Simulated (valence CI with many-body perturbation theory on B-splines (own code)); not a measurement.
# Es28+ in brief

Calculated by relativistic CI+MBPT: three valence electrons over a frozen Dirac-Fock core [Xe] 4f14, radial functions for each j: 7 s, 7 p, 8 d, 6 f, 4 g, 1 h, with the one-electron correlation potential Σ1, the two-electron term Σ2, the three-electron term Σ3, Breit, model QED; selected CI, second order for the rest, scaled by the run's own slope (own B-spline code, finite nucleus).

The last digits are not significant, and no measured levels were compared; by estimate large intervals hold to a few tenths of a per cent, small ones and those within an open d or f shell to about a per cent. Excitations out of the core, of the other parity, are not computed and may begin above about 96.6 eV (a cautious bound); beyond it only levels of the ground parity were kept, without lifetimes.

Levels are named by their leading jj configuration (3d3/2^4 stands for four electrons in 3d with j = 3/2), which in mixed levels can hold well under half, so a name can repeat and another be missing.

Rates and lifetimes use the calculated energies. Strong lines usually hold to 10 to 20 %, long lifetimes can be off by a factor of two.

(1) What is the ground level?

(2) What is the ionisation energy?

(3) How well does LS coupling describe the low levels?

Answers

(1) (5d3/2^3) J=3/2, composition 45 % 5d³ ⁴F + 39 % 5d³ ²D + 11 % 5d³ ²P, g = 0.725.

(2) 825.68 eV; NIST lists 824 ± 4 eV (theoretical).

(3) Among the lowest 20 levels the leading LS term, summed over configurations, holds 58 % on average. For single configurations the figures are 58 % in LS and 98 % in jj coupling. Terms mix most in the J = 3/2 level at 138500 cm⁻¹, where the leading one holds 39 %.

Time and hardware: the calculation behind this took 57 s (wall time) on one thread of Intel Xeon at 2.3 GHz. The host was shared, so the time is rough.
